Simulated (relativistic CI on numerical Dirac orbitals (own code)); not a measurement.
Calculated at this level of theory: Dirac-Coulomb-Breit CI, orbitals from a KLI potential per configuration, a model potential for QED, unscaled Slater integrals (own radial code, finite nucleus).

The strongest absorption lines from the ground level of an ion, among the configurations computed and to levels below about 30700 eV (vacuum wavelength in Å, gf): 0.5087 (0.85), 0.5088 (1.6), 0.5088 (2.7), 0.5413 (0.66), 0.6733 (4.1), 0.6740 (1.3), 1.7325 (0.63), 1.7664 (0.62).

Problem. Which ion is it?
A. Md93+
B. Md91+
C. Ts109+
D. At77+

Solution. A. Md93+ has 8 electrons and the ground level 2s2 2p4 3P_2; the strongest line goes to 2s2 2p3 3d 3D°_3. The pattern of lines fixes the number of electrons, and along that sequence the line energies rise steadily with the charge (about as its square where n changes within one kind of shell, about linearly where n is kept but much faster in heavy ions where fine structure, which grows about as Z⁴, sets the gap, and irregularly where shells cross), which fixes Z. Configurations outside the model, such as inner-shell arrays, can give stronger lines. At this charge energies of transitions that change n are usually good to better than 1 %, and those within a shell (Δn = 0) to a few per cent.

LS names give the leading component of a level, which can be under half, so a name can repeat, a term be missing and a line seem to break the LS rules.

The calculation behind this took 0.66 s of wall time on one thread (processor not recorded).
